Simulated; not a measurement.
Results of a calculation; reference values are marked as such.
Sr4+, 34 electrons, occupied as [Ar] 3d10 4s2 4p4. Code: a radial shooting solver on a logarithmic mesh with Libxc functionals. Model: scalar-relativistic Kohn-Sham, MS2 meta-GGA, spin-unpolarised, spherical densities, finite nucleus; meta-GGA in the generalised Kohn-Sham scheme; Fermi nuclear charge, rms radius 4.224 fm.

X-ray form factor f0, the Fourier transform of the density (f0(0) = 34):

sin(theta)/lambda (1/angstrom),f0 (electrons)
0.05,33.659
0.1,32.690
0.15,31.239
0.2,29.498
0.25,27.651
0.3,25.840
0.4,22.611
0.5,19.956
0.6,17.696
0.8,13.838
1,10.784
1.25,8.223
1.5,6.761
2,5.313

Time and hardware: the calculation behind this took 0.08 s (wall time) on one thread (processor not recorded).
